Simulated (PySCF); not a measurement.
These 2 structures share the formula C4H8O4Si. Theory: PBE0-D3(BJ)/def2-SVP geometry optimisation, gas phase (PySCF 2.14.0). One conformer each; no zero-point energy, no entropy. No frequencies were run at this level. Point groups hold within 0.08 Å.

**Question.** Rank from lowest to highest electronic energy at this level (kcal/mol).
A. `[CH3:1][O:2][C:3](=[O:4])[SiH2:5][O:6][C:7]([CH3:8])=[O:9]` with C1–O2–C3–O4 0°, O2–C3–Si5–O6 5°, C3–Si5–O6–C7 180°, Si5–O6–C7–C8 179°
B. Si(OAc)2H2, `[H][Si]([H])(OC(C)=O)OC(C)=O`

**Answer.** B (0.0), A (39.6).

```tsv
SMILES	E (Eh)	E rel (kcal/mol)	dipole (D)	point group	A, B, C (MHz)
[H][Si]([H])(OC(C)=O)OC(C)=O	-746.70127	0.0	3.30	–	4605, 607.2, 543.8
COC(=O)[SiH2]OC(C)=O	-746.63824	39.6	3.37	near Cs	3112, 672.6, 561.0
```

**Question.** How do the relative energies change in single points at PBE0/pcSseg-1 (no added dispersion term) on the same geometries?

**Answer.** 
```csv
SMILES,PBE0-D3(BJ)/def2-SVP (kcal/mol),PBE0/pcSseg-1 (kcal/mol),shift
[H][Si]([H])(OC(C)=O)OC(C)=O,0.0,0.0,0.0
COC(=O)[SiH2]OC(C)=O,39.6,38.4,-1.2
```

Each column counts from its own lowest isomer. The order is unchanged; the largest shift is 1.2 kcal/mol.

Wall time of the runs with 17 atoms in the input: PBE0/pcSseg-1 NMR shielding (2 runs), 23 to 38 s each; PBE0-D3(BJ)/def2-SVP geometry optimisation (2 runs), 2.3 to 2.6 min each. They ran on one thread of Arm Neoverse V2. The times give a sense of scale, and aren't a controlled comparison. The hosts were shared with other jobs.
